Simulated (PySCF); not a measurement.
Constitutional and geometric isomers with formula C5H10. Gas-phase values, no solvent. One relaxed conformer stands for each flexible species; it need not be the lowest. Strings in code marks are SMILES.

All values below come from PySCF 2.14.0 with PBE-D3(BJ)/def2-TZVP // PBE0-D3(BJ)/def2-TZVP. All candidates: neutral, multiplicity 1. 

```
Quantity         Result
-------------  --------
HOMO           -6.34 eV
HOMO–LUMO gap   7.09 eV
```

### Question
Say which member has these values.
(A) `C/C=C/CC` (C–C–C–C torsion 119°)
(B) `CCC1CC1` (C–C–C–C torsion 154°)
(C) `CC1(C)CC1`
(D) `C[C@@H]1C[C@H]1C`

### Answer
D, `C[C@@H]1C[C@H]1C`. The others give `C/C=C/CC` (C–C–C–C torsion 119°): -5.81 eV, 5.44 eV; `CC1(C)CC1`: -6.34 eV, 6.85 eV; `CCC1CC1` (C–C–C–C torsion 154°): -6.60 eV, 7.27 eV
